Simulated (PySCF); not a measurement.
The complex [Ag(CO)4]2+ (charge +2) contains Ag(II), shell d9. The structure is a PBE0-D3(BJ)/def2-SVP, IEF-PCM water geometry optimised for multiplicity 2; coordination nearly square planar, point group D2d, metal–donor distances 2.20 Å.

The d shell alone is too small an active space for [Ag(CO)4]2+ (an active orbital has only 0.66 squared overlap with the free ion's shell): its levels, fitted parameters, g values and moments show what this model gives and aren't sound predictions.

Method (PySCF 2.14, density fitting): CASSCF(9,5) with orbitals averaged over all microstates of the shell, strongly contracted NEVPT2 on the averaged canonical orbitals; basis x2c-TZVPall on the metal, x2c-SVPall elsewhere; spin-free X2C; IEF-PCM water; spin-orbit coupling by state interaction with the mean-field operator over all roots.

CASSCF energies above the lowest CASSCF root:

| state | CASSCF / cm⁻¹ |
| --- | --- |
| 2B2 | 0 |
| 2A1 | 17841 |
| 2E | 22198 |
| 2B1 | 23037 |

How does dynamic correlation (SC-NEVPT2) move these states?


```
state  NEVPT2 / cm⁻¹  shift / cm⁻¹
  2B2              0             0
  2A1          23319         +5478
   2E          28759         +6561
  2B1          29740         +6703
```

These are spin-free levels; spin-orbit coupling mixes and splits them, by more than some of the gaps here.

NEVPT2 lifts 2A1 from 17841 to 23319 cm⁻¹; on the d shell alone such lifts tend to overshoot.

Time and hardware: the PySCF run behind this (9 atoms in its input) took 14 s (wall time) on one thread of AMD EPYC 9R14, with a peak memory of 0.72 GiB. The host was shared with other jobs, which can slow a run.
